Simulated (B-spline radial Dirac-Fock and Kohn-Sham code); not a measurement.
Magnetic form factor of the 4f shell of Fr³⁶⁺

System: the Fr³⁶⁺ ion, configuration [Kr] 4d10 4f5.

Method: configuration-average Dirac-Fock orbitals. Computed with a B-spline atomic structure program. ⟨j_K⟩ is the integral of the 4f radial density with the spherical Bessel function j_K(4πsr), s = sin θ/λ.

Hund's rules give S = 5/2, L = 5, J = 5/2 for 4f5, so g = 0.286, and the dipole approximation is F = ⟨j0⟩ + C₂⟨j2⟩ with C₂ = (2 − g)/g = 6.000.

```
s (Å⁻¹)    ⟨j0⟩    ⟨j2⟩    ⟨j4⟩    ⟨j6⟩  F (dipole)
      0  1.0000  0.0000  0.0000  0.0000      1.0000
   0.05  0.9976  0.0010  0.0000  0.0000      1.0034
    0.1  0.9903  0.0039  0.0000  0.0000      1.0135
   0.15  0.9783  0.0086  0.0000  0.0000      1.0301
    0.2  0.9618  0.0152  0.0001  0.0000      1.0527
   0.25  0.9409  0.0233  0.0002  0.0000      1.0809
    0.3  0.9160  0.0330  0.0004  0.0000      1.1139
   0.35  0.8874  0.0439  0.0008  0.0000      1.1510
    0.4  0.8554  0.0560  0.0013  0.0000      1.1913
   0.45  0.8205  0.0689  0.0021  0.0000      1.2338
    0.5  0.7831  0.0824  0.0031  0.0001      1.2777
    0.6  0.7026  0.1105  0.0060  0.0002      1.3654
    0.7  0.6174  0.1383  0.0103  0.0005      1.4470
    0.8  0.5310  0.1641  0.0161  0.0010      1.5159
    0.9  0.4464  0.1867  0.0234  0.0018      1.5668
      1  0.3661  0.2050  0.0319  0.0031      1.5963
    1.1  0.2921  0.2184  0.0415  0.0048      1.6026
    1.2  0.2256  0.2267  0.0518  0.0071      1.5857
    1.4  0.1178  0.2286  0.0727  0.0136      1.4891
    1.6  0.0428  0.2143  0.0916  0.0222      1.3286
```

Radial moments of the shell: ⟨r²⟩ = 0.1320, ⟨r⁴⟩ = 0.02809, ⟨r⁶⟩ = 0.008828 in powers of bohr.
